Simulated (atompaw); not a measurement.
**u(r) = r·R(r): atom against pseudo-atom (Cm)**

Columns: radius, all-electron u(r) and pseudo u(r) of the 7s shell (level -3.56 eV) of curium in the configuration [Xe] 4f14 5d10 5f7 6s2 6p6 6d1 7s2 7p0; PBE, non-relativistic, PAW (atompaw) scheme, atompaw 4.2.0.5.

```json
{"r (bohr)": "0.115", "all-electron": "0.0775", "pseudo": "-0.0532"}
{"r (bohr)": "0.231", "all-electron": "-0.0866", "pseudo": "-0.1050"}
{"r (bohr)": "0.346", "all-electron": "-0.0530", "pseudo": "-0.1524"}
{"r (bohr)": "0.462", "all-electron": "0.1007", "pseudo": "-0.1946"}
{"r (bohr)": "0.577", "all-electron": "0.1565", "pseudo": "-0.2293"}
{"r (bohr)": "0.692", "all-electron": "0.1032", "pseudo": "-0.2556"}
{"r (bohr)": "0.808", "all-electron": "-0.0030", "pseudo": "-0.2726"}
{"r (bohr)": "0.923", "all-electron": "-0.1095", "pseudo": "-0.2793"}
{"r (bohr)": "1.038", "all-electron": "-0.1904", "pseudo": "-0.2757"}
{"r (bohr)": "1.154", "all-electron": "-0.2371", "pseudo": "-0.2616"}
{"r (bohr)": "1.269", "all-electron": "-0.2500", "pseudo": "-0.2377"}
{"r (bohr)": "1.385", "all-electron": "-0.2350", "pseudo": "-0.2044"}
{"r (bohr)": "1.500", "all-electron": "-0.1991", "pseudo": "-0.1633"}
{"r (bohr)": "1.615", "all-electron": "-0.1486", "pseudo": "-0.1156"}
{"r (bohr)": "1.731", "all-electron": "-0.0887", "pseudo": "-0.0621"}
{"r (bohr)": "1.846", "all-electron": "-0.0247", "pseudo": "-0.0056"}
{"r (bohr)": "1.962", "all-electron": "0.0409", "pseudo": "0.0531"}
{"r (bohr)": "2.077", "all-electron": "0.1046", "pseudo": "0.1116"}
{"r (bohr)": "2.192", "all-electron": "0.1652", "pseudo": "0.1687"}
{"r (bohr)": "2.308", "all-electron": "0.2222", "pseudo": "0.2236"}
{"r (bohr)": "2.423", "all-electron": "0.2738", "pseudo": "0.2742"}
{"r (bohr)": "2.538", "all-electron": "0.3203", "pseudo": "0.3203"}
{"r (bohr)": "2.654", "all-electron": "0.3619", "pseudo": "0.3619"}
{"r (bohr)": "2.769", "all-electron": "0.3980", "pseudo": "0.3980"}
{"r (bohr)": "2.885", "all-electron": "0.4296", "pseudo": "0.4296"}
{"r (bohr)": "3.000", "all-electron": "0.4562", "pseudo": "0.4562"}
```

**Question.** How many radial nodes do the two functions have?

**Answer.** The all-electron 7s function has n − l − 1 = 6 (the table is too coarse to show those close to the nucleus); the pseudo-wave has 1, since 1 lower shell of the same l stays in the valence.

**Question.** Is the pseudo-wave norm-conserving?

**Answer.** No, it belongs to a PAW set: the norm inside the radius is not constrained, and the difference is carried by the augmentation charge.

The atompaw run behind this took 0.97 s of wall time on one thread (processor not recorded).
